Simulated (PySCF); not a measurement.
## C2H6GeO

The system: C2H6GeO, a carbene (divalent C1, bonded to 1 Ge + 1 O); neutral, triplet. The structure, one conformer, was relaxed in the gas phase by PBE0-D3(BJ)/def2-SVP. No frequency run checks that it is a minimum.

This triplet is an excited state: in a carbene with lone-pair donors on the centre (O) the singlet is known to lie well below it (the gap isn't computed here), so the molecule in its ground state shows no EPR spectrum.

SMILES: CO[C][GeH3]

Coordinates in Å:
```
C1      0.472   -0.591    0.539
Ge2     1.782    0.472   -0.399
O3     -0.639   -1.125    0.079
C4     -1.862   -0.455    0.345
H5      2.842    0.894    0.627
H6      1.139    1.733   -1.028
H7      2.441   -0.347   -1.531
H8     -2.660   -1.042   -0.127
H9     -2.041   -0.392    1.430
H10    -1.850    0.563   -0.079
```

EPR values by unrestricted B3LYP, def2-TZVP-core on Ge, pcH-1 on C H O (-core: s and p functions uncontracted, three tight s functions added).

(1) Predict g and the largest hyperfine couplings. Where does the spin sit?

Answers

(1) g = 2.0010, 2.0021, 2.0029. The zero-field splitting dominates the spectrum: D = 0.55 cm⁻¹, |E| = 0.0038 cm⁻¹ (spin-spin and spin-orbit parts, DFT, rough). The spin sits on C1 (81 %, bonded to 1 Ge + 1 O) by Mulliken populations.
| atom | isotope | isotropic (MHz) | dipolar, principal values (MHz) |
| --- | --- | --- | --- |
| C1 | 13C | 226.5 | -68.8, 16.3, 52.5 |
| O3 | 17O | -41.8 | -29.3, 6.5, 22.7 |
| H6 | 1H | 54.1 | -2.8, -1.7, 4.6 |
| H7 | 1H | 50.7 | -2.9, -1.8, 4.7 |
| C4 | 13C | 46.0 | -3.7, -3.1, 6.8 |
| Ge2 | 73Ge | -29.7 | -6.2, 2.9, 3.4 |

Hyperfine couplings lack scalar relativity, which matters from Cu on.

Timing: the calculation behind this (10 atoms in its input) took 69 s of wall time on one thread of Intel Xeon Platinum 8488C, with a peak memory of 0.72 GiB. The host was shared with other jobs, which can slow a run.
